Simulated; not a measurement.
Consider the redistribution: `F[SiH2]BC[SiH3]` + `B[CH2][GeH2][NH2]` → `BCB[SiH2]F` + `[NH2][GeH2][CH2][SiH3]`.

Gas-phase electronic energies from the program, PBE0-D4/def2-TZVP geometries. CCSD(T)/CBS is the MP2 limit (def2-TZVPP, def2-QZVPP) plus CCSD(T) − MP2 in def2-TZVPP, frozen cores. DFT in def2-TZVPP. For Ge outer-core shells are correlated without core-valence functions, which leaves a few kJ/mol of doubt a bond. Scalar relativity is left out up to krypton. Each species was taken in one conformer, which may not be the lowest.

| species | PBE-D4 energy (Eh) |
| --- | --- |
| `F[SiH2]BC[SiH3]` | -746.21853 |
| `B[CH2][GeH2][NH2]` | -2199.07610 |
| `BCB[SiH2]F` | -481.05570 |
| `[NH2][GeH2][CH2][SiH3]` | -2464.23177 |

**Question.** Work out ΔE.

**Answer.** ΔE = (-481.05570) + (-2464.23177) − (-746.21853) − (-2199.07610) = 0.00716 Eh = +0.19 eV. CCSD(T)/CBS gives +0.15 eV.

Largest T1 diagnostic among the species: 0.013.

In def2-TZVPP, CCSD(T) changes the Hartree–Fock value by +0.10 eV (the triples alone add +0.02 eV) and MP2 changes it by +0.11 eV.

Wall times of runs on species here (12 to 13 atoms): PBE-D4/def2-TZVPP single point (4 runs), 2.3 to 3.3 s each; CCSD(T)/def2-TZVPP single point (4 runs), 49 s to 5.2 min each. They ran on 4 threads of Arm Neoverse V1 or Intel Xeon 6975P-C. The hosts were shared, so the times are rough. The program was a development build.
